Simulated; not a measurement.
**Cost against result**

Saddle point of CH₁₁BN₂, singlet (CH₅B ([BH2][CH3]) + NH₃ + NH₃ → BNH₄ ([BH2][NH2]) + CH₄ + NH₃; bonds formed: C2–H7, H5–N8; dative contacts that become bonds: B1–N6; bonds broken: B1–C2, H5–N6, H7–N8), PBE0-D4/def2-TZVP structure:

B1  (-0.986, 0.266, -0.456)
C2  (0.121, -1.136, -0.936)
H3  (-1.671, 0.208, -1.454)
H4  (-1.606, -0.045, 0.545)
H5  (0.783, 0.795, 1.165)
N6  (-0.208, 1.561, -0.234)
H7  (0.331, -0.641, 0.329)
N8  (0.898, -0.182, 1.500)
H9  (-0.678, -1.819, -1.216)
H10  (0.567, -0.696, -1.828)
H11  (0.909, -1.782, -0.517)
H12  (0.140, 1.972, -1.091)
H13  (-0.805, 2.260, 0.191)
H14  (1.866, -0.415, 1.676)
H15  (0.338, -0.347, 2.325)
(Å)

Barriers are electronic and count from the start structure reached by relaxing down the imaginary mode.

Computed with an electronic-structure code (basis: as named in each row); correlated methods freeze the cores. B3LYP uses VWN-RPA correlation. Extrapolation: Hartree–Fock as exp(−7.88 √X), correlation as X^−2.97.

Times are rough, for one single point on 8 threads of a shared host (Intel Xeon Platinum 8488C).

The estimate by CCSD(T) at an estimated basis limit (MP2 extrapolated from triple and quadruple zeta, plus CCSD(T) − MP2 in triple zeta) is 48.47 kcal/mol.

```
      method       basis  time (s)  barrier (kcal/mol)  method less estimate
          HF      STO-3G   under 1               78.38                 29.91
      PBE-D4      STO-3G   under 1               46.83                 -1.64
       SPW92    def2-SVP   under 1               32.40                -16.07
    B3LYP-D4       6-31G   under 1               44.85                 -3.62
      PBE-D4    def2-SVP   under 1               38.94                 -9.53
     PBE0-D4    def2-SVP   under 1               43.21                 -5.26
       SPW92  def2-TZVPP   under 1               34.54                -13.93
      PBE-D4  def2-TZVPP         1               40.85                 -7.62
     BLYP-D4  def2-TZVPP         1               44.09                 -4.38
     wB97M-V    def2-SVP         1               45.42                 -3.05
    BHLYP-D4  def2-TZVPP         1               51.62                  3.15
     PBE0-D4  def2-TZVPP         2               44.59                 -3.88
    B3LYP-D4  def2-TZVPP         2               46.96                 -1.51
   r2SCAN-D4  def2-TZVPP         2               43.44                 -5.03
CAM-B3LYP-D4  def2-TZVPP         2               47.98                 -0.49
  r2SCAN0-D4  def2-TZVPP         2               46.06                 -2.41
     CCSD(T)    def2-SVP         3               50.76                  2.29
    PBE-QIDH  def2-TZVPP         3               47.25                 -1.22
  RPA on PBE  def2-TZVPP         3               48.99                  0.52
      B2PLYP  def2-TZVPP         3               48.29                 -0.18
     wB97X-V  def2-TZVPP         4               48.23                 -0.24
     wB97M-V  def2-TZVPP         4               47.29                 -1.18
      B97M-V  def2-TZVPP         4               48.41                 -0.06
         MP2  def2-QZVPP        12               46.80                 -1.67
     CCSD(T)  def2-TZVPP        59               48.97                  0.50
```

All methods are single points on the PBE0-D4 structures.

The T1 diagnostic stays at or below 0.011.

The step is the kind of exchange with an N–H group that builds nitride films in atomic layer and chemical vapour deposition.

Labels in which every atom is bracketed show which atoms are joined, not bond orders.
